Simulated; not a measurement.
Q: Ra16+, 72 electrons, occupied as [Xe] 4f14 5d4 (the NIST ground configuration). Method: Dirac Kohn-Sham, PBE, spin-unpolarised, spherical densities, point nucleus; open shells are shared between the two j in proportion to 2j + 1; computed with a radial shooting solver on a logarithmic mesh with Libxc functionals. Some entries of the table are withheld. Estimate them.

| orbital | occ. | eigenvalue (hartree) | <r> (bohr) | <r^2> (bohr^2) |
|---|---|---|---|---|
| 1s1/2 | 2 | -3834.359 | 0.01455 | 0.0002958 |
| 2s1/2 | 2 | -713.3025 | 0.06041 | 0.004391 |
| 2p1/2 | 2 | -687.0908 | (1) | 0.003055 |
| 2p3/2 | 4 | -574.0087 | (2) | 0.004226 |
| 3s1/2 | 2 | (3) | 0.1571 | 0.02839 |
| 3p1/2 | 2 | -173.5196 | 0.1480 | 0.02563 |
| 3p3/2 | 4 | -147.7571 | 0.1655 | 0.03182 |
| 3d3/2 | 4 | -128.7613 | 0.1431 | 0.02402 |
| 3d5/2 | 6 | -123.4185 | 0.1483 | 0.02567 |
| 4s1/2 | 2 | -53.83265 | 0.3430 | (4) |
| 4p1/2 | 2 | (5) | 0.3422 | 0.1334 |
| 4p3/2 | 4 | (6) | 0.3775 | 0.1618 |
| 4d3/2 | 4 | -33.52705 | (7) | 0.1631 |
| 4d5/2 | 6 | -32.29867 | (8) | 0.1723 |
| 4f5/2 | 6 | -21.22618 | 0.3806 | 0.1701 |
| 4f7/2 | 8 | -20.91737 | 0.3859 | 0.1747 |
| 5s1/2 | 2 | -19.42359 | 0.7098 | 0.5616 |
| 5p1/2 | 2 | -17.39143 | 0.7366 | 0.6068 |
| 5p3/2 | 4 | -15.76957 | 0.8015 | 0.7173 |
| 5d3/2 | 1.6 | -12.67309 | 0.8725 | 0.8553 |
| 5d5/2 | 2.4 | -12.40121 | 0.8915 | 0.8926 |

A: 
(1) 2p1/2 <r> (bohr): 0.04920
(2) 2p3/2 <r> (bohr): 0.05889
(3) 3s1/2 eigenvalue (hartree): -185.3740
(4) 4s1/2 <r^2> (bohr^2): 0.1329
(5) 4p1/2 eigenvalue (hartree): -48.56903
(6) 4p3/2 eigenvalue (hartree): -41.98078
(7) 4d3/2 <r> (bohr): 0.3762
(8) 4d5/2 <r> (bohr): 0.3869

Cost: the calculation behind this took 0.19 s of wall time on one thread (processor not recorded).
